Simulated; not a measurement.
Reactions of CH6B2, SMILES `BBC`.

Program: an electronic-structure code. Geometries: PBE0-D4/def2-TZVP. ΔE: electronic, gas phase. CCSD(T)/CBS is the MP2 limit (def2-TZVPP, def2-QZVPP) plus CCSD(T) − MP2 in def2-TZVPP, frozen cores. This one scheme is used for every species. Double bonds are as drawn, so ΔE can hold a change between cis and trans. Functionals use def2-TZVPP. def2 core potentials past Kr. For Ga, I, Li outer-core shells are correlated without core-valence functions, which leaves a few kJ/mol of doubt a bond. Scalar relativity is left out up to krypton. One conformer a species, not always the lowest. Close contacts that the SMILES don't draw, and that count in the energies: I···B 2.66 Å in `BB(C)I`.

```tsv
reaction	PBE-D4 (kcal/mol)	r2SCAN-D4 (kcal/mol)	CCSD(T)/CBS(def2) (kcal/mol)
`BBC` + `[Li][I]` → `BB(C)I` + `[LiH]`	36.5	41.0	42.3
`BBC` + `C[CH2][GaH][CH3]` → `BB(C)CC` + `[CH3][GaH2]`	-3.9	-4.3	-2.8
`BBC` + `FC1N[SiH2]1` → `CN1[SiH2]C1F` + `BB`	15.9	16.6	16.1
`BBC` + `[NH2][GaH][OH]` → `C[BH][Ga]([NH2])[OH]` + BH₃	5.1	5.3	1.6
`BBC` + `N/C(F)=C\O` → `CB/C(F)=C\O` + `BN`	-51.8	-52.9	-53.1
`BBC` + `[AlH2][SiH2][SiH2][GaH2]` → `CB[SiH2][SiH2][AlH2]` + `[BH2][GaH2]`	11.4	11.4	9.8
`BBC` + `C=C=NCS` → `BCN=C=C` + `CBS`	-37.2	-38.4	-38.4
`BBC` + `C=C=N` → `BN=C=C` + `BC`	-31.5	-31.9	-31.2
`BBC` + HCl → `BBCl` + CH₄	-21.7	-22.4	-22.5
`BBC` + `[OH][AlH2]` → `BB[O][AlH2]` + CH₄	-28.0	-29.2	-29.7
```

Largest T1 diagnostic: 0.017, for `BN=C=C`.

Wall-clock times of runs on species here (2 to 15 atoms): PBE-D4/def2-TZVPP single point (30 runs), 0.2 to 4.2 s each on 2 to 4 threads; PBE0-D4/def2-TZVP vibrational analysis (26 runs), 1.3 s to 5.3 min each on 2 to 4 threads, plus one NVIDIA H100 GPU for one of the runs. They ran on various AMD EPYC, Arm Neoverse and Intel Xeon processors (where recorded). Some hosts and some GPUs were shared, so the times are rough. The program was a development build.
